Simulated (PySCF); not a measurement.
A series of substituents X on one scaffold: HS-X. Isolated molecules, 0 K electronic values unless said otherwise. One relaxed conformer stands for each flexible species; it need not be the lowest. Strings in code marks are SMILES.

Excitations are Tamm–Dancoff values on a coarser integration grid. The basis has no diffuse functions, so Rydberg states are missing or too high.

A: X = hydroxy
B: X = propynyl (`CC#CS`)
C: X = isopropyl (`C(C)(S)C` (C–C–S–H torsion 64°))
D: X = trifluorosilyl

Rank these by S1–T1 gap (TDA) (lowest first), as PBE-D3(BJ)/def2-TZVP // B3LYP-D3(BJ)/def2-TZVP in PySCF gives it.

B (0.36 eV), C (0.46 eV), D (0.56 eV), A (0.90 eV)
